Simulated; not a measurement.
Li+, configuration 2p2 (not the ground configuration).

Calculated with a radial shooting solver on a logarithmic mesh with Libxc functionals: non-relativistic Kohn-Sham, XLYP, spin-polarised, spherical densities, point nucleus; open shells are filled with parallel spins first.

Energy parts (eV):
total: -49.989
kinetic: 49.989
electron-nucleus: -110.561
Hartree: 26.422
exchange-correlation: -15.839

Orbitals (lengths in bohr, moments of r in powers of bohr; r(90%) holds 90 % of the orbital's charge):
orbital  occ.  eigenvalue (eV)  r(90%)
2p up       2         -14.0361    3.06

The highest occupied level is 2p up at -14.036 eV. The density falls to 0.001 e/bohr^3 at r = 3.51 bohr. Summed over all electrons, <r^2> = 8.647 bohr^2, which gives a Langevin (diamagnetic) susceptibility term of -6.85 x 10^-6 cm^3/mol.

Timing: the calculation behind this took 0.07 s on one thread (processor not recorded).
